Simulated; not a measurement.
Program: an electronic-structure code. Geometries: PBE0-D4/def2-TZVP. ΔE: electronic, gas phase. CCSD(T)/CBS is the MP2 limit (def2-TZVPP, def2-QZVPP) plus CCSD(T) − MP2 in def2-TZVPP, frozen cores. This one scheme is used for every species, atoms too. Open shells (•) are unrestricted, without spin–orbit coupling. Spin–orbit coupling would lower the free atoms: a little for Cl.

`C[Si]([SiH3])(Cl)Cl` → Cl• + `C[Si]([SiH3])Cl`•  (homolysis of the Cl–Si bond)

`C[Si]([SiH3])(Cl)Cl`:

```xyz
11

C     0.514    0.563   -1.597
Si   -0.504    0.537   -0.047
Si    0.071   -1.098    1.521
Cl   -0.346    2.376    0.870
Cl   -2.478    0.249   -0.565
H     1.565    0.741   -1.356
H     0.429   -0.392   -2.121
H     0.167    1.358   -2.260
H    -0.070   -2.446    0.909
H    -0.830   -0.985    2.696
H     1.481   -0.901    1.950
```

`C[Si]([SiH3])Cl`•:

```xyz
10

C    -0.219   -1.042   -1.425
Si    0.897   -0.310   -0.112
Si   -0.059    1.401    1.163
Cl    1.485   -1.835    1.164
H    -0.555   -0.259   -2.109
H    -1.096   -1.507   -0.966
H     0.313   -1.803   -2.001
H     0.943    1.888    2.145
H    -1.278    0.951    1.892
H    -0.432    2.515    0.249
```

```csv
level,ΔE (kJ/mol)
MP2/def2-SVP,445.3
HF/def2-TZVPP,350.6
```

Q: What does CCSD(T)/CBS give? (Estimate.)

A: Computed: +472.0 kJ/mol. The listed levels differ from it by -26.7, -121.4 kJ/mol.

Largest T1 diagnostic among the species: 0.013.

Leaving LDA and LC-ωPBE aside and taking each functional with its dispersion term where it has one, the values, not all of them listed here, spread over 34.6 kJ/mol, from BLYP-D4 to ωB97M-V. LDA lies +65.7 kJ/mol from PBE without D4, its usual overbinding. From BLYP to BHLYP (50 % exact exchange), in def2-TZVPP and without D4, ΔE moves by +9.2 kJ/mol. In def2-TZVPP, CCSD(T) changes the Hartree–Fock value by +103.0 kJ/mol (the triples alone add +10.2 kJ/mol) and MP2 changes it by +128.6 kJ/mol; breaking electron pairs costs correlation energy, which Hartree–Fock lacks.

CCSD(T)/CBS has its own doubt, a few kJ/mol and more with outer-core shells, so smaller differences from it don't rank the levels.

Wall times of runs on species here (10 to 11 atoms): BLYP-D4/def2-TZVPP single point (2 runs), 2.7 to 3.2 s each; CCSD(T)/def2-SVP single point (2 runs), 5.5 to 8 s each; B97M-V/def2-TZVPP single point (2 runs), 10 to 13 s each; MP2/def2-QZVPP single point (2 runs), 28 s each; PBE0-D4/def2-TZVP relaxation (2 runs), 33 to 36 s each; CCSD(T)/def2-TZVPP single point (2 runs), 3.5 to 19 min each. They ran on 4 threads of Arm Neoverse V2 (where recorded). Some hosts were shared, so the times are rough. The program was a development build.
